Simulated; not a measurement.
Reactions of CH$_{4}$BFSe, SMILES `CB(F)[SeH]`.

Program: an electronic-structure code. Geometries: PBE0-D4/def2-TZVP. ΔE: electronic, gas phase. CBS: MP2 limit from def2 TZ/QZ plus the TZ coupled-cluster correction, frozen cores. This one scheme is used for every species. DFT in def2-TZVPP. For Br, Se outer-core shells are correlated without core-valence functions, which leaves a few kJ/mol of doubt a bond. Scalar relativity is left out up to krypton. Each species was taken in one conformer, which may not be the lowest.

| reaction | B2PLYP (kJ/mol) | ωB97M-V (kJ/mol) | CCSD(T)/CBS(def2) (kJ/mol) |
| --- | --- | --- | --- |
| `CB(F)[SeH]` + `C[SiH2]P` → `P[SiH2][SeH]` + `CB(C)F` | -4 | -6 | -5 |
| `CB(F)[SeH]` + `[CH3][AlH][CH2]F` → `CB(C)[SeH]` + `F[CH2][AlH][F]` | -60 | -56 | -65 |
| `CB(F)[SeH]` + `B[SiH2]C(=N)O` → `N=C(O)[SiH2][SeH]` + `BB(C)F` | 11 | 9 | 12 |
| `CB(F)[SeH]` + `[Cl][Al]([Cl])[Br]` → `CB(Cl)[SeH]` + `[F][Al]([Cl])[Br]` | 26 | 29 | 23 |
| `CB(F)[SeH]` + `C#C[SiH2]CN` → `C#C[SiH2]B(C)F` + `NC[SeH]` | 130 | 133 | 132 |
| `CB(F)[SeH]` + H₂ → `CBF` + H₂Se | 45 | 47 | 51 |

Largest T1 diagnostic: 0.014, for `B[SiH2]C(=N)O`.

Wall-clock times of runs on species here (2 to 12 atoms): PBE0-D4/def2-TZVPP single point (19 runs), 0.05 to 5 s each; PBE0-D4/def2-TZVP vibrational analysis (15 runs), 0.15 s to 2.6 min each. They ran on 2 to 4 threads of various AMD EPYC, Arm Neoverse and Intel Xeon processors (where recorded). Some hosts were shared with other jobs. The program was a development build.
